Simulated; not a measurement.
Values are calculated unless marked as measured or tabulated.
Bk, configuration [Rn] 5f9 7s1 7d1 (not the ground configuration).

Code: a radial shooting solver on a logarithmic mesh with Libxc functionals. Model: Dirac Kohn-Sham, PBE, spin-unpolarised, spherical densities, finite nucleus; open shells fill j = l - 1/2 first; Fermi nuclear charge, rms radius 5.82 fm (estimated from 0.836 A^(1/3) + 0.57 fm).

Energy parts (hartree):
total: -32199.0099
kinetic: 40598.8735
electron-nucleus: -84180.8325
Hartree: 11911.6072
exchange-correlation: -528.6582

Orbitals (lengths in bohr, moments of r in powers of bohr; r(max) is where P^2 peaks):
\begin{tabular}{lrrrrr}
orbital & occ. & eigenvalue (hartree) & <1/r> & <r> & r(max) \\ \hline
1s1/2 & 2 & -4839.964 & 135.0 & 0.01261 & 0.007361 \\
2s1/2 & 2 & -922.6748 & 34.58 & 0.05203 & 0.04472 \\
2p1/2 & 2 & -892.5556 & 34.60 & 0.04177 & 0.03138 \\
2p3/2 & 4 & -708.9523 & 24.24 & 0.05270 & 0.04098 \\
3s1/2 & 2 & -236.8862 & 12.50 & 0.1358 & 0.1266 \\
3p1/2 & 2 & -222.8687 & 12.43 & 0.1271 & 0.1167 \\
3p3/2 & 4 & -179.9793 & 9.677 & 0.1467 & 0.1356 \\
3d3/2 & 4 & -157.7400 & 9.581 & 0.1260 & 0.1038 \\
3d5/2 & 6 & -149.3115 & 9.059 & 0.1317 & 0.1088 \\
4s1/2 & 2 & -62.24481 & 5.367 & 0.2937 & 0.2809 \\
4p1/2 & 2 & -55.76741 & 5.261 & 0.2909 & 0.2762 \\
4p3/2 & 4 & -44.28940 & 4.319 & 0.3287 & 0.3123 \\
4d3/2 & 4 & -33.98989 & 4.144 & 0.3234 & 0.2993 \\
4d5/2 & 6 & -31.91931 & 3.960 & 0.3344 & 0.3094 \\
4f5/2 & 6 & -18.35394 & 3.713 & 0.3190 & 0.2599 \\
4f7/2 & 8 & -17.79064 & 3.643 & 0.3243 & 0.2643 \\
5s1/2 & 2 & -14.18937 & 2.419 & 0.6022 & 0.5757 \\
5p1/2 & 2 & -11.56456 & 2.308 & 0.6221 & 0.5888 \\
5p3/2 & 4 & -8.68082 & 1.951 & 0.7024 & 0.6617 \\
5d3/2 & 4 & -4.82541 & 1.730 & 0.7746 & 0.7053 \\
5d5/2 & 6 & -4.39644 & 1.658 & 0.8025 & 0.7286 \\
6s1/2 & 2 & -2.12168 & 1.006 & 1.334 & 1.216 \\
6p1/2 & 2 & -1.35509 & 0.8882 & 1.493 & 1.322 \\
6p3/2 & 4 & -0.91189 & 0.7310 & 1.764 & 1.535 \\
5f5/2 & 6 & -0.29227 & 1.110 & 1.223 & 0.8905 \\
7s1/2 & 1 & -0.24653 & 0.3413 & 3.675 & 3.174 \\
5f7/2 & 3 & -0.23909 & 1.071 & 1.275 & 0.9095 \\
7d3/2 & 1 & -0.02634 & 0.1019 & 11.91 & 11.05 \\
7d5/2 & 0 & -0.02527 & 0.1005 & 12.18 & 11.36 \\
\end{tabular}

The highest occupied level is 7d3/2 at -0.717 eV. The electron density at the nucleus is 9.453e+06 e/bohr^3. The density falls to 0.001 e/bohr^3 at r = 4.48 bohr. Summed over all electrons, <r^2> = 228.8 bohr^2, which gives a Langevin (diamagnetic) susceptibility term of -181 x 10^-6 cm^3/mol.

The run behind this took 0.34 s of wall time on one thread (processor not recorded).
